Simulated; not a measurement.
Values are calculated unless marked as measured or tabulated.
Species: Bh. Configuration: [Rn] 5f14 6d5 7s2. Level of theory: scalar-relativistic Kohn-Sham, SCAN, spin-polarised, spherical densities, finite nucleus; open shells are filled with parallel spins first (spin-orbit coupling, left out, can overturn this in heavy ions); meta-GGA in the generalised Kohn-Sham scheme; Fermi nuclear charge, rms radius 5.97 fm (estimated from 0.836 A^(1/3) + 0.57 fm) (a radial shooting solver on a logarithmic mesh with Libxc functionals).

Normalised radial functions P(r) = r R(r), r in bohr:

r	7s up
0.0004693	0.0265
0.0006515	0.0320
0.0009044	0.0380
0.001266	0.0445
0.001757	0.0506
0.002439	0.0556
0.003386	0.0577
0.0047	0.0547
0.006577	0.0431
0.00913	0.0208
0.01267	-0.0127
0.01759	-0.0517
0.02442	-0.0800
0.03418	-0.0710
0.04744	-0.0073
0.06586	0.0832
0.09143	0.1097
0.1279	-0.0061
0.1776	-0.1482
0.2465	-0.0754
0.3422	0.1687
0.4751	0.1603
0.6648	-0.1871
0.9229	-0.3221
1.281	0.0278
1.779	0.5057
2.469	0.6864
3.455	0.5220
4.796	0.2426
6.658	0.0656
9.242	0.0093
12.83	0.0006

7s up: eigenvalue -8.175 eV, 6 radial nodes at r = 0.0113, 0.0487, 0.126, 0.274, 0.562, 1.26 bohr, <r> = 2.85 bohr, 90 % of the charge inside 4.16 bohr.

Empty levels of this run are not shown, since the potential may be unsettled where no density lies.

Time and hardware: the calculation behind this took 1.2 s of wall time on one thread (processor not recorded).
